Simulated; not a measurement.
Program: an electronic-structure code.

The input (input.yaml):

```yaml
crystal:
  lattice:
    - [-3.65, -6.321985, 0.0]
    - [5.475, -3.160993, 0.0]
    - [0.0, 0.0, 11.4683]
  atoms:
    - { symbol: "Y", position: [0.7156482, 0.51904415, 0.02027188] }
    - { symbol: "Y", position: [0.47979174, 0.39890982, 0.22956447] }
    - { symbol: "Y", position: [0.79247774, 0.52644552, 0.52284329] }
    - { symbol: "Y", position: [0.54977351, 0.324521, 0.73251804] }
    - { symbol: "Y", position: [0.46552773, 0.02298511, 0.01451291] }
    - { symbol: "Y", position: [0.17240437, 0.87385323, 0.21652464] }
    - { symbol: "Y", position: [0.47244066, 0.02942989, 0.48158692] }
    - { symbol: "Y", position: [0.26277257, 0.75409555, 0.77943106] }
    - { symbol: "Y", position: [0.19773154, 0.43906121, 0.00567423] }
    - { symbol: "Y", position: [-0.05409824, 0.3227809, 0.27349559] }
    - { symbol: "Y", position: [0.31153907, 0.5441432, 0.5111429] }
    - { symbol: "Y", position: [0.0871422, 0.19422898, 0.72642089] }
    - { symbol: "Y", position: [-0.05052299, -0.01322218, -0.03500158] }
    - { symbol: "Y", position: [0.7279412, 0.81606191, 0.27706686] }
    - { symbol: "Y", position: [-0.00011891, 0.01664518, 0.49366741] }
    - { symbol: "Y", position: [0.70374826, 0.84143369, 0.72421668] }
    - { symbol: Cu, position: [0.92074586, 0.56466115, 0.8282307] }
basis:
  ecutwfc: 500.0
kpoints:
  mp_grid: { grid: [2, 2, 1] }
hamiltonian:
  xc: r2scan
scf:
  occupations: { method: fermi_dirac, width: 0.1 }
  lower_state_search: "off"
  max_iter: 3
md:
  timestep: 4.5
  n_steps: 25
  ensemble: nvt_nose_hoover
  temperature: 1260.0
  initial_velocities: maxwell_boltzmann
  seed: 470881
  nose_hoover: { tau: 100.0, chain_length: 1 }
```

Launched with:

```bash
$ dft run input.yaml --threads 4 --pin off --max-ram 10240MiB --backend cpu --events-out ev --progress --plain --runs-dir out
```

**Question.** What does the program answer?

**Answer.** The run did not converge.

```
[...]
Error: did not converge after 3 iterations: dr2 = 2.03e-1 (threshold 1.70e-8), under the density mixer `msr1`, which `scf.mixing.algorithm: auto` chose by the deck's other keys (type `scf.mixing.algorithm: msr1` to keep it); raise `scf.max_iter`, which need not help a stalled SCF, or adjust the mixing (`scf.mixing`) or, under a smearing, its width (`scf.occupations.width`, in either direction: another width is another result); this run sums exchange and correlation on more points than the dense …
```

Timing: the run behind this (17 atoms in its input, 3 SCF iterations) lasted 7.3 s of wall time on 4 threads of Intel Xeon Platinum 8488C (Sapphire Rapids), with a peak memory of 2.4 GiB. The host was shared, and the program was a development build.
